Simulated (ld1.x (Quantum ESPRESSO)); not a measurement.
# u(r) = r·R(r): atom against pseudo-atom (radium (Ra))

Columns: radius, all-electron u(r) and pseudo u(r) of the 7s shell (level -3.70 eV) of radium in the configuration [Xe] 4f14 5d10 6s2 6p6 6d0 7s1.5 7p0.5; PBEsol, scalar-relativistic, ultrasoft scheme, ld1.x (Quantum ESPRESSO) 7.5.

| r (bohr) | all-electron | pseudo |
| --- | --- | --- |
| 0.175 | -0.0021 | -0.2200 |
| 0.350 | -0.0469 | -0.4199 |
| 0.525 | 0.1470 | -0.5820 |
| 0.700 | 0.1157 | -0.6931 |
| 0.875 | -0.0370 | -0.7460 |
| 1.050 | -0.1749 | -0.7398 |
| 1.225 | -0.2463 | -0.6799 |
| 1.400 | -0.2506 | -0.5767 |
| 1.575 | -0.2050 | -0.4437 |
| 1.750 | -0.1287 | -0.2954 |
| 1.925 | -0.0372 | -0.1457 |
| 2.100 | 0.0580 | -0.0056 |
| 2.275 | 0.1492 | 0.1175 |
| 2.450 | 0.2322 | 0.2199 |
| 2.625 | 0.3045 | 0.3017 |
| 2.800 | 0.3654 | 0.3657 |
| 2.975 | 0.4151 | 0.4155 |
| 3.150 | 0.4544 | 0.4544 |
| 3.325 | 0.4841 | 0.4841 |
| 3.500 | 0.5055 | 0.5055 |
| 3.675 | 0.5197 | 0.5197 |
| 3.850 | 0.5277 | 0.5277 |
| 4.025 | 0.5303 | 0.5303 |
| 4.200 | 0.5283 | 0.5283 |
| 4.375 | 0.5225 | 0.5225 |
| 4.550 | 0.5133 | 0.5133 |

(1) How many radial nodes do the two functions have?

(2) At about which radius was the pseudo-wave matched?

(3) Is the pseudo-wave norm-conserving?

Answers

(1) The all-electron 7s function has n − l − 1 = 6 (the table is too coarse to show those close to the nucleus); the pseudo-wave has 1, since 1 lower shell of the same l stays in the valence.

(2) 3.25 bohr. The columns agree to 0.0005 from 2.80 bohr on; several derivatives are matched, so the curves merge somewhat inside the radius.

(3) No, it belongs to an ultrasoft set: the norm inside the radius is not constrained, and the difference is carried by the augmentation charge.

Run time: the calculation behind this took 3.6 s of wall time on one thread (processor not recorded).
